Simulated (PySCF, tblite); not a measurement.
Isomers of C6H7NOSi, one GFN2-xTB conformer each. Single-point energies are computed at PBE0/pcSseg-1 (PySCF, gas phase, no added dispersion term), electronic only.

```csv
SMILES,GFN2-xTB relative energy (kJ/mol)
C#CC#C[SiH2]N(C)C=O,196.4
CN[SiH2]C#CC#CC=O,291.6
N#C/C=C1\CC=C[SiH2]O1,0.0
```

Conformers: `[CH:1]#[C:2][C:3]#[C:4][SiH2:5][N:6]([CH3:7])[CH:8]=[O:9]` with C4–Si5–N6–C7 0°, Si5–N6–C8–O9 0°; `[CH3:1][NH:2][SiH2:3][C:4]#[C:5][C:6]#[C:7][CH:8]=[O:9]` with C1–N2–Si3–C4 175°; `[N:1]#[C:2]/[CH:3]=[C:4]1\[CH2:5][CH:6]=[CH:7][SiH2:8][O:9]1` with C3–C4–C5–C6 133°, C4–C5–C6–C7 42°, C6–C7–Si8–O9 -25°, C7–Si8–O9–C4 20°.

Task: What does PBE0/pcSseg-1 give for the same structures?

Result: 
| SMILES | PBE0/pcSseg-1 E (Eh) | PBE0/pcSseg-1 (kJ/mol) | GFN2-xTB (kJ/mol) | point group |
| --- | --- | --- | --- | --- |
| N#C/C=C1\CC=C[SiH2]O1 | -651.70414 | 0.0 | 0.0 | C1 |
| C#CC#C[SiH2]N(C)C=O | -651.62521 | 207.2 | 196.4 | – |
| CN[SiH2]C#CC#CC=O | -651.59842 | 277.6 | 291.6 | C1 |

Both levels put the same isomer lowest; measured from each level's own lowest isomer, the values differ by up to 14.0 kJ/mol (CN[SiH2]C#CC#CC=O: 291.6 against 277.6). As drawn, the lowest has a C≡N group, an Si–O bond and a C=C bond outside aromatic rings, which the highest lacks; the highest has a C=O bond, a C≡C bond and an N–H bond, which the lowest lacks.

Task: Which frontier levels, dipoles and rotational constants go with these structures?

Result: 
```csv
SMILES,"HOMO (eV, PBE0/pcSseg-1)",LUMO (eV),dipole (D),"A, B, C (MHz)"
N#C/C=C1\CC=C[SiH2]O1,-7.11,-1.10,5.47,"3410, 872.1, 722.5"
C#CC#C[SiH2]N(C)C=O,-7.66,-1.36,3.71,"4226, 576.9, 512.5"
CN[SiH2]C#CC#CC=O,-7.11,-2.72,3.89,"5974, 334.5, 321.2"
```

Task: What happens when harmonic zero-point energies from GFN2-xTB frequencies are added?

Result: 
```csv
SMILES,ZPE (kJ/mol),electronic (kJ/mol),with ZPE (kJ/mol)
N#C/C=C1\CC=C[SiH2]O1,291.4,0.0,0.0
C#CC#C[SiH2]N(C)C=O,280.3,207.2,196.2
CN[SiH2]C#CC#CC=O,278.2,277.6,264.4
```

The zero-point energies span 13.2 kJ/mol. The order is unchanged.

Wall time of the runs with 16 atoms in the input: PBE0/pcSseg-1 NMR shielding in PySCF (3 runs), 50 to 76 s each. They ran on one thread of various AMD EPYC and Arm Neoverse processors. Each time covers all that its run computed. The hosts were shared, so the times are rough.
